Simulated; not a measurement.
C6H18Br2P2Pd⁺, that is trans-PdBr2(PMe3)2 with one electron fewer. Total charge 1; doublet. Geometry PBE-D4/def2-SVP, that of the neutral singlet; atoms count from 1.

```xyz
29

Pd    0.0046   -0.0032   -0.0004
Br   -0.2357   -0.3294   -2.4375
P    -1.1639   -1.9526    0.4965
C    -2.6858   -1.6357    1.4762
C    -1.7514   -2.9903   -0.9011
C    -0.1898   -3.1219    1.5264
H    -3.1868   -2.5858    1.7550
H    -3.3779   -1.0138    0.8749
H    -2.3983   -1.0691    2.3835
H    -2.4185   -2.3895   -1.5483
H    -0.8849   -3.2999   -1.5164
H    -2.2882   -3.8829   -0.5185
H     0.7048   -3.4437    0.9576
H     0.1439   -2.5843    2.4355
H    -0.7951   -4.0106    1.8006
Br    0.2067    0.3366    2.4384
P     1.1702    1.9487   -0.4967
C     1.8399    2.9378    0.8990
C     2.6387    1.6540   -1.5615
C     0.1539    3.1552   -1.4391
H     2.3688    3.8349    0.5159
H     2.5322    2.3105    1.4928
H     1.0099    3.2375    1.5670
H     3.3552    1.0079   -1.0168
H     2.3024    1.1196   -2.4715
H     3.1322    2.6104   -1.8320
H    -0.2299    2.6467   -2.3452
H    -0.7075    3.4649   -0.8151
H     0.7501    4.0482   -1.7191
```

In the def2 sets Pd takes a core potential; there is no spin–orbit coupling.

**Question.** Estimate the Mulliken populations from the PBE0/def2-SVP orbitals of the program.

**Answer.** 
| atom | charge (e) | spin (α − β) | d electrons |
| --- | --- | --- | --- |
| Pd1 | -0.06 | 0.38 | 8.91 |
| Br2 | -0.07 | 0.32 | – |
| P3 | 0.14 | -0.01 | – |
| C4 | -0.20 | 0.00 | – |
| C5 | -0.20 | 0.00 | – |
| C6 | -0.20 | 0.00 | – |
| H7 | 0.11 | 0.00 | – |
| H8 | 0.12 | 0.00 | – |
| H9 | 0.12 | 0.00 | – |
| H10 | 0.12 | 0.00 | – |
| H11 | 0.12 | 0.00 | – |
| H12 | 0.11 | 0.00 | – |
| H13 | 0.12 | 0.00 | – |
| H14 | 0.12 | 0.00 | – |
| H15 | 0.11 | 0.00 | – |
| Br16 | -0.07 | 0.32 | – |
| P17 | 0.14 | -0.01 | – |
| C18 | -0.20 | 0.00 | – |
| C19 | -0.20 | 0.00 | – |
| C20 | -0.20 | 0.00 | – |
| H21 | 0.11 | 0.00 | – |
| H22 | 0.12 | 0.00 | – |
| H23 | 0.12 | 0.00 | – |
| H24 | 0.12 | 0.00 | – |
| H25 | 0.12 | 0.00 | – |
| H26 | 0.11 | 0.00 | – |
| H27 | 0.12 | 0.00 | – |
| H28 | 0.12 | 0.00 | – |
| H29 | 0.11 | 0.00 | – |
Mulliken values depend strongly on the basis.

**Question.** Where does the spin sit?

**Answer.** Summed by element: Pd 0.38, Br 0.64, P -0.01, C 0.00, H 0.00, of 1 unpaired in all. Largest on single atoms: Pd1 0.38, Br2 0.32, Br16 0.32.

**Question.** And the Mayer bond orders between heavy atoms (over 0.3)?

**Answer.** Pd1–Br2 0.95 (2.47 Å); Pd1–P3 0.59 (2.33 Å); Pd1–Br16 0.95 (2.47 Å); Pd1–P17 0.59 (2.33 Å); P3–C4 1.03 (1.84 Å); P3–C5 1.03 (1.84 Å); P3–C6 1.03 (1.84 Å); P17–C18 1.03 (1.84 Å); P17–C19 1.03 (1.84 Å); P17–C20 1.03 (1.84 Å).
